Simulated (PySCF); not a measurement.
## A survey of $^{31}$P NMR shifts

PySCF 2.14 calculation with NMR shieldings at PBE0/pcSseg-1/GIAO and geometry from GFN2-xTB; a single conformation, in vacuum, fast rotation and ring inversion assumed for equivalent nuclei, relativity neglected.

Shieldings were converted by a linear fit to measured shifts: $^{31}$P: δ = 270.09 − 0.828σ (rms 18.1 ppm, 64 shifts vs H3PO4, solution or neat liquid). Occasional misses reach two or three times the rms, and more in compound classes unlike the fitted ones.

(1) Give the $^{31}$P shifts of `N#Cc1pcpc(F)p1`, `CSc1occp1`, `O=C=Pc1ccoc1`, `FC(F)(F)/P=P\c1cccnc1`, `COC(=O)c1pcpcp1`, `OCP1(=S)CCOCC1`.

(2) Order these by $^{31}$P shift, lowest first.
A. O=P1(CO)CCSCC1
B. CSc1occp1
C. C#Cc1cpcs1
D. O=C=Pc1ccco1

Results:

(1) 
```json
{"compound": "[N:1]#[C:2][c:3]1[p:4][cH:5][p:6][c:7]([F:8])[p:9]1", "environment": "P4: phosphorus bonded to 2 C, in a 6-membered ring", "δ (ppm)": "250.9"}
{"compound": "[N:1]#[C:2][c:3]1[p:4][cH:5][p:6][c:7]([F:8])[p:9]1", "environment": "P9: phosphorus bonded to 2 C, in a 6-membered ring", "δ (ppm)": "220.5"}
{"compound": "[N:1]#[C:2][c:3]1[p:4][cH:5][p:6][c:7]([F:8])[p:9]1", "environment": "P6: phosphorus bonded to 2 C, in a 6-membered ring", "δ (ppm)": "195.5"}
{"compound": "CSc1occp1", "environment": "phosphorus bonded to 2 C, in a 5-membered ring", "δ (ppm)": "84.2"}
{"compound": "O=C=Pc1ccoc1", "environment": "phosphorus bonded to 2 C", "δ (ppm)": "-192.0"}
{"compound": "[F:1][C:2]([F:3])([F:4])/[P:5]=[P:6]\\[c:7]1[cH:8][cH:9][cH:10][n:11][cH:12]1", "environment": "P6: phosphorus bonded to C, P", "δ (ppm)": "530.6"}
{"compound": "[F:1][C:2]([F:3])([F:4])/[P:5]=[P:6]\\[c:7]1[cH:8][cH:9][cH:10][n:11][cH:12]1", "environment": "P5: phosphorus bonded to C, P", "δ (ppm)": "486.4"}
{"compound": "[CH3:1][O:2][C:3](=[O:4])[c:5]1[p:6][cH:7][p:8][cH:9][p:10]1", "environment": "P6/10: phosphorus bonded to 2 C, in a 6-membered ring (×2)", "δ (ppm)": "251.5"}
{"compound": "[CH3:1][O:2][C:3](=[O:4])[c:5]1[p:6][cH:7][p:8][cH:9][p:10]1", "environment": "P8: phosphorus bonded to 2 C, in a 6-membered ring", "δ (ppm)": "238.8"}
{"compound": "OCP1(=S)CCOCC1", "environment": "phosphorus bonded to 3 C, S, in a 6-membered ring", "δ (ppm)": "23.4"}
```

(2) D (-180.1 ppm, phosphorus bonded to 2 C), A (14.3 ppm, phosphorus bonded to 3 C, O, in a 6-membered ring), B (84.2 ppm, phosphorus bonded to 2 C, in a 5-membered ring), C (198.3 ppm, phosphorus bonded to 2 C, in a 5-membered ring).

Cost: 10 timed runs behind this (PBE0/pcSseg-1 NMR shielding; inputs of 10 to 20 atoms) took 14 to 82 s of wall time each (median 40 s), on one thread of various Arm Neoverse and Intel Xeon processors (where recorded). Some hosts were shared, so the times are rough.
